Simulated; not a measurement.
Reaction (substitution at a C–Cl bond): `ClC1CO1` + `BO` → `BOC1CO1` + HCl

Program: an electronic-structure code. Geometries: PBE0-D4/def2-TZVP. ΔE: electronic, gas phase. CCSD(T)/CBS is the MP2 limit (def2-TZVPP, def2-QZVPP) plus CCSD(T) − MP2 in def2-TZVPP, frozen cores. This one scheme is used for every species. Functionals use def2-TZVPP. B3LYP here is the variant with VWN-RPA as its local correlation; programs differ in this. HSE06 is defined as in plane-wave codes. One conformer a species, not always the lowest.

| level | ΔE (kJ/mol) | difference from CCSD(T)/CBS |
| --- | --- | --- |
| LDA (SPW92) | 3.5 | -3.4 |
| PBE-D4 | 11.8 | 4.9 |
| revPBE-D4 | 12.4 | 5.5 |
| BLYP-D4 | 9.6 | 2.7 |
| r2SCAN-D4 | 8.1 | 1.2 |
| B97M-V | 5.6 | -1.3 |
| PBE0-D4 | 8.4 | 1.5 |
| B3LYP-D4 | 6.6 | -0.3 |
| r2SCANh-D4 | 7.3 | 0.4 |
| r2SCAN0-D4 | 6.1 | -0.8 |
| HSE06-D4 | 8.6 | 1.7 |
| BHLYP-D4 | 2.5 | -4.4 |
| CAM-B3LYP-D4 | 2.3 | -4.6 |
| ωB97X-V | 4.9 | -2.0 |
| ωB97M-V | 6.4 | -0.5 |
| B2PLYP | 8.4 | 1.5 |
| PBE-QIDH | 7.6 | 0.7 |
| PBE | 13.3 | 6.4 |
| BLYP | 12.4 | 5.5 |
| r2SCAN | 8.7 | 1.8 |
| PBE0 | 9.7 | 2.8 |
| B3LYP | 8.6 | 1.7 |
| r2SCANh | 7.9 | 1.0 |
| r2SCAN0 | 6.8 | -0.1 |
| HSE06 | 9.9 | 3.0 |
| BHLYP | 3.7 | -3.2 |
| CAM-B3LYP | 3.7 | -3.2 |
| LC-ωPBE | 5.8 | -1.1 |
| RPA@PBE/def2-TZVPP | 3.1 | -3.8 |
| MP2/def2-SVP | 2.1 | -4.8 |
| CCSD(T)/def2-SVP | -3.4 | -10.3 |
| HF/def2-TZVPP | -0.9 | -7.8 |
| MP2/def2-TZVPP | 9.8 | 2.9 |
| SCS-MP2/def2-TZVPP | 8.0 | 1.1 |
| CCSD/def2-TZVPP | 2.3 | -4.6 |
| CCSD(T)/def2-TZVPP | 3.7 | -3.2 |
| HF/def2-QZVPP | -1.3 | -8.2 |
| SCS-MP2/def2-QZVPP | 9.6 | 2.7 |
| HF/CBS(def2) | -1.4 | -8.3 |
| CCSD/CBS(def2) | 5.4 | -1.5 |
| CCSD(T)/CBS | 6.9 | 0 |

Largest T1 diagnostic among the species: 0.014.

In def2-TZVPP, CCSD(T) changes the Hartree–Fock value by +4.7 kJ/mol (the triples alone add +1.5 kJ/mol) and MP2 changes it by +10.8 kJ/mol. Leaving LDA and LC-ωPBE aside and taking each functional with its dispersion term where it has one, the values spread over 10.0 kJ/mol, from CAM-B3LYP-D4 to revPBE-D4. LDA lies −9.8 kJ/mol from PBE without D4.

CCSD(T)/CBS has its own doubt, a few kJ/mol and more with outer-core shells, so smaller differences from it don't rank the levels.

Wall times of runs on species here (2 to 10 atoms): CCSD(T)/def2-SVP single point (4 runs), 0.1 to 6 s each; BHLYP-D4/def2-TZVPP single point (4 runs), 0.25 to 3.5 s each; B3LYP-D4/def2-TZVPP single point (4 runs), 0.25 to 6 s each; LC-wPBE/def2-TZVPP single point (2 runs), 1.2 to 3.4 s each; PBE0-D4/def2-TZVP relaxation (4 runs), 0.65 to 41 s each; PBE0-D4/def2-TZVP vibrational analysis (4 runs), 1.5 s to 2.9 min each. They ran on 2 to 4 threads of Arm Neoverse V2 (where recorded). Some hosts were shared with other jobs. The program was a development build.
